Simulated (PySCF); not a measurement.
## Dipole moment and polarisability of cis-Ti(py)2F4

Compound: cis-Ti(py)2F4, C10H10F4N2Ti (singlet state).
Cartesian coordinates in Å at the PBE0-D3(BJ)/def2-SVP level; atoms count from 1:
```
atom  x, y, z in Å
Ti1   -1.675   -0.044   -1.604
N2    -1.437    0.143    0.688
C3    -1.284    1.341    1.259
C4    -1.216    1.501    2.639
C5    -1.317    0.373    3.450
C6    -1.482   -0.871    2.848
C7    -1.536   -0.942    1.461
H8    -1.222    2.184    0.567
H9    -1.091    2.498    3.065
H10   -1.272    0.464    4.538
H11   -1.571   -1.783    3.442
H12   -1.664   -1.886    0.926
F13   -1.521   -0.200   -3.336
N14    0.632   -0.163   -1.456
C15    1.238   -1.345   -1.308
C16    2.623   -1.470   -1.288
C17    3.402   -0.326   -1.430
C18    2.765    0.902   -1.589
C19    1.375    0.939   -1.596
H20    0.569   -2.202   -1.209
H21    3.076   -2.456   -1.165
H22    4.493   -0.390   -1.421
H23    3.333    1.827   -1.708
H24    0.814    1.869   -1.718
F25   -3.398    0.066   -1.350
F26   -1.293    1.724   -1.500
F27   -1.496   -1.798   -1.185
```

Level: CAM-B3LYP/def2-SVPD (PySCF), static field, nuclei fixed, core orbitals frozen in the response. The polarisability tensor in these axes (au):

```
x   155.96   1.26  -7.63
y     1.26 159.85  -1.19
z    -7.63  -1.19 156.49
```

Give the principal values, the mean and the anisotropy Δα = √{½[(α1 − α2)² + (α2 − α3)² + (α1 − α3)²]}.

Principal values 148.59, 159.21 and 164.51 au; mean 157.44 au = 23.33 Å³ = 25.96 × 10⁻⁴⁰ C²·m²/J; Δα = 14.05 au (9 % of the mean).

What is the dipole moment, and where does it point?

(6.53, 0.17, 6.25) D, 9.04 D in size, pointing from the negative to the positive side. Measured along this direction, the outermost atoms are F13 and F25 at the negative end and H22 and H10 at the positive end.

Rayleigh depolarisation ratio (linearly polarised light, static tensor)?

ρ = 3Δα²/(45ᾱ² + 4Δα²) = 591.9/(1115361 + 789.2) = 0.00053.

Estimate the molar refractivity from the static electronic polarisability.

Lorentz–Lorenz: R = (4π/3)N_A α = 2.5225 cm³/(mol·Å³) × 23.33 Å³ = 58.8 cm³/mol, in the limit of long wavelengths.

Directions of the eigenvectors, and the extent of the frame along each?

Largest value along (-0.65, -0.35, 0.67), where the nuclei span 7.92 Å; middle along (-0.24, 0.94, 0.26), 6.71 Å; least along (0.72, -0.01, 0.69), 5.66 Å. The response follows the extents in order.

Find the Langevin capture rate constant for O2+ (31.990 u) meeting this molecule (282.026 u), k = 2.342 × 10⁻⁹ cm³/s × √(α in Å³ / reduced mass in u).

The reduced mass is 28.73 u, so k = 2.11 × 10⁻⁹ cm³/s. The formula leaves out the permanent dipole, which adds to the capture rate.

Geometry: PBE0-D3(BJ)/def2-SVP; no solvent, vibrations or thermal averaging.

The TDDFT CAM-B3LYP/def2-SVPD run behind this (27 atoms in its input) took 9.5 min of wall time on 2 threads of Intel Xeon Platinum 8259CL, with a peak memory of 4.5 GiB. The host was shared with other jobs, which can slow a run.
